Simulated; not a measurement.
C17H40Si17, a nanocrystal cut from wurtzite SiC (hydrogen-capped), relaxed as a singlet with RKS PBE-D4/def2-SVP, starting from the GFN2-xTB geometry. Force threshold 0.03 eV/Å.

Single mean-field runs in def2-SVP are fitted with def2-universal-jkfit.

Start:

```xyz
74

C     1.143    4.004   -1.387
Si    2.367    2.844   -2.240
Si    0.044    1.258   -3.591
C     1.572    1.135   -2.456
Si    2.876   -0.002   -3.231
C     2.170   -1.748   -3.389
Si    0.504    3.329    0.268
C     1.963    3.178    1.481
Si   -1.805    1.746   -1.134
C    -1.487    0.659   -2.657
C    -0.292    1.619    0.019
Si    1.019    0.443   -0.746
Si    2.255    1.375    1.995
C     2.499    0.284    0.466
Si   -1.289   -1.158   -2.144
C     0.226   -1.289   -0.993
Si    1.533   -2.451   -1.743
Si    2.770   -1.517    0.989
C     2.997   -2.622   -0.538
Si   -3.649    2.241    1.323
C    -3.349    1.153   -0.194
C    -2.139    2.091    2.460
Si   -0.829    0.918    1.720
C     0.695    0.753    2.872
Si   -3.141   -0.668    0.310
C    -2.828   -1.768   -1.209
C    -1.635   -0.803    1.471
Si   -0.315   -1.969    0.715
Si    0.911   -1.038    3.447
C     1.198   -2.074    1.888
Si   -2.612   -3.575   -0.698
C    -1.107   -3.684    0.450
Si   -2.191   -1.488    3.151
C    -0.683   -1.620    4.301
H     1.609    4.974   -1.233
H     0.296    4.171   -2.046
H     2.770    3.404   -3.548
H     3.615    2.765   -1.451
H    -0.192    2.641   -4.065
H     0.199    0.459   -4.827
H     3.289    0.500   -4.559
H     4.115   -0.032   -2.425
H     1.350   -1.733   -4.101
H     2.927   -2.409   -3.804
H    -0.486    4.304    0.806
H     2.862    3.585    1.028
H     1.773    3.776    2.367
H    -2.056    3.145   -1.588
H    -2.342    0.739   -3.327
H     3.434    1.292    2.896
H     3.393    0.623   -0.054
H    -1.141   -1.989   -3.374
H     0.959   -3.799   -2.016
H     3.955   -1.638    1.880
H     3.925   -2.368   -1.044
H     3.099   -3.655   -0.220
H    -3.851    3.646    0.916
H    -4.876    1.815    2.026
H    -4.212    1.236   -0.853
H    -1.702    3.072    2.625
H    -2.449    1.727    3.436
H     0.525    1.378    3.748
H    -4.397   -1.122    0.972
H    -3.689   -1.699   -1.872
H     2.051   -1.163    4.391
H     1.325   -3.114    2.185
H    -2.414   -4.425   -1.889
H    -3.825   -4.068   -0.015
H    -0.372   -4.366    0.031
H    -1.403   -4.104    1.406
H    -3.217   -0.628    3.777
H    -2.826   -2.816    3.014
H    -0.852   -1.033    5.199
H    -0.564   -2.646    4.635
```

```json
{"step": "1", "energy (eV)": "-152070.8544", "largest force component (eV/Å)": "0.859", "SCF passes": "20"}
{"step": "2", "energy (eV)": "-152071.2336", "largest force component (eV/Å)": "0.291", "SCF passes": "21"}
{"step": "3", "energy (eV)": "-152071.2656", "largest force component (eV/Å)": "0.037", "SCF passes": "21"}
{"step": "4", "energy (eV)": "-152071.2663", "largest force component (eV/Å)": "0.006", "SCF passes": "15"}
```

Force components are those of the run's own axes.

End:

```xyz
74

C     1.131    4.021   -1.378
Si    2.338    2.857   -2.247
Si    0.051    1.258   -3.587
C     1.573    1.130   -2.439
Si    2.852   -0.018   -3.248
C     2.165   -1.771   -3.395
Si    0.499    3.335    0.269
C     1.953    3.187    1.489
Si   -1.804    1.739   -1.133
C    -1.491    0.662   -2.667
C    -0.289    1.614    0.018
Si    1.012    0.439   -0.743
Si    2.241    1.383    1.982
C     2.498    0.289    0.450
Si   -1.288   -1.152   -2.139
C     0.228   -1.286   -0.992
Si    1.533   -2.457   -1.748
Si    2.759   -1.519    0.972
C     2.992   -2.635   -0.538
Si   -3.638    2.240    1.335
C    -3.351    1.157   -0.201
C    -2.117    2.089    2.468
Si   -0.830    0.920    1.717
C     0.687    0.754    2.868
Si   -3.131   -0.663    0.298
C    -2.829   -1.766   -1.218
C    -1.625   -0.798    1.459
Si   -0.314   -1.969    0.711
Si    0.890   -1.040    3.443
C     1.192   -2.073    1.884
Si   -2.601   -3.578   -0.690
C    -1.087   -3.681    0.459
Si   -2.187   -1.484    3.140
C    -0.693   -1.624    4.310
H     1.629    4.997   -1.189
H     0.271    4.219   -2.053
H     2.723    3.387   -3.606
H     3.608    2.763   -1.434
H    -0.140    2.684   -4.046
H     0.263    0.429   -4.831
H     3.232    0.533   -4.600
H     4.109   -0.046   -2.411
H     1.341   -1.775   -4.140
H     2.958   -2.447   -3.781
H    -0.549    4.271    0.822
H     2.873    3.610    1.034
H     1.746    3.774    2.409
H    -2.005    3.172   -1.572
H    -2.366    0.744   -3.350
H     3.443    1.271    2.891
H     3.417    0.635   -0.073
H    -1.081   -2.001   -3.373
H     0.892   -3.803   -1.990
H     3.958   -1.614    1.886
H     3.944   -2.387   -1.054
H     3.077   -3.687   -0.189
H    -3.843    3.673    0.912
H    -4.882    1.780    2.054
H    -4.229    1.242   -0.879
H    -1.658    3.088    2.622
H    -2.422    1.710    3.466
H     0.514    1.397    3.760
H    -4.374   -1.136    1.020
H    -3.706   -1.691   -1.900
H     2.065   -1.158    4.385
H     1.324   -3.138    2.181
H    -2.398   -4.438   -1.911
H    -3.840   -4.058    0.022
H    -0.328   -4.365    0.026
H    -1.384   -4.099    1.443
H    -3.239   -0.579    3.731
H    -2.837   -2.831    2.947
H    -0.861   -1.014    5.223
H    -0.564   -2.676    4.644
```

By distances, no bond broke or formed. The bond that changes most is Si5–H42, from 1.48 to 1.51 Å (atoms count from 1).

No frequencies were taken in this run, so the end may be a saddle point.

It took 25 s on 4 threads of AMD EPYC 7R13 on a shared host and a share (37 GiB) of an NVIDIA H100 80GB HBM3, peak host memory 1.3 GiB.
